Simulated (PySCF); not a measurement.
Isomers of C6H13NO, one GFN2-xTB conformer each. Single-point energies are computed at PBE0/pcSseg-1 (PySCF, gas phase, no added dispersion term), electronic only.

```json
{"SMILES": "CC(C)[C@H](C)NC=O", "GFN2-xTB relative energy (kcal/mol)": "5.7"}
{"SMILES": "CCN(CC)C(C)=O", "GFN2-xTB relative energy (kcal/mol)": "0.0"}
{"SMILES": "CCCC(=O)N(C)C", "GFN2-xTB relative energy (kcal/mol)": "3.0"}
{"SMILES": "CC(=O)CCN(C)C", "GFN2-xTB relative energy (kcal/mol)": "21.8"}
```

Conformers: `[CH3:1][CH:2]([CH3:3])[C@H:4]([CH3:5])[NH:6][CH:7]=[O:8]` with C1–C2–C4–C5 177°, C2–C4–N6–C7 -113°, C4–N6–C7–O8 0°; `[CH3:1][CH2:2][N:3]([CH2:4][CH3:5])[C:6]([CH3:7])=[O:8]` with C1–C2–N3–C4 88°, C2–N3–C4–C5 86°, C2–N3–C6–C7 180°; `[CH3:1][CH2:2][CH2:3][C:4](=[O:5])[N:6]([CH3:7])[CH3:8]` with C1–C2–C3–C4 -179°, C2–C3–C4–O5 5°, C3–C4–N6–C7 177°; `[CH3:1][C:2](=[O:3])[CH2:4][CH2:5][N:6]([CH3:7])[CH3:8]` with C1–C2–C4–C5 -81°, C2–C4–C5–N6 70°, C4–C5–N6–C7 -150°.

Problem. What does PBE0/pcSseg-1 give for the same structures?

Solution. 
| SMILES | PBE0/pcSseg-1 E (Eh) | PBE0/pcSseg-1 (kcal/mol) | GFN2-xTB (kcal/mol) | point group |
| --- | --- | --- | --- | --- |
| CC(C)[C@H](C)NC=O | -365.98733 | 0.0 | 5.7 | C1 |
| CCN(CC)C(C)=O | -365.98605 | 0.8 | 0.0 | C1 |
| CCCC(=O)N(C)C | -365.98156 | 3.6 | 3.0 | – |
| CC(=O)CCN(C)C | -365.94868 | 24.3 | 21.8 | C1 |

GFN2-xTB puts CCN(CC)C(C)=O lowest instead; measured from each level's own lowest isomer, the values differ by up to 5.7 kcal/mol (CC(C)[C@H](C)NC=O: 5.7 against 0.0). As drawn, the lowest has an N–H bond and a C(=O)–N unit, which the highest lacks. Neighbours under 2.5 kcal/mol apart (CC(C)[C@H](C)NC=O and CCN(CC)C(C)=O) can change places with a better method, another conformer or zero-point energy.

Problem. Which frontier levels, dipoles and rotational constants go with these structures?

Solution. 
| SMILES | HOMO (eV, PBE0/pcSseg-1) | LUMO (eV) | dipole (D) | A, B, C (MHz) |
| --- | --- | --- | --- | --- |
| CC(C)[C@H](C)NC=O | -7.32 | 0.93 | 3.85 | 2846, 1436, 1130 |
| CCN(CC)C(C)=O | -6.79 | 0.99 | 3.92 | 2072, 1974, 1180 |
| CCCC(=O)N(C)C | -6.81 | 1.00 | 3.75 | 4202, 1082, 885.1 |
| CC(=O)CCN(C)C | -6.47 | -0.11 | 3.70 | 3396, 1183, 1164 |

Time and hardware: 4 timed runs behind this (PBE0/pcSseg-1 NMR shielding; inputs of 21 atoms) needed 24 to 44 s of wall time each, on one thread of Intel Xeon 6975P-C (where recorded). Some hosts were shared with other jobs.
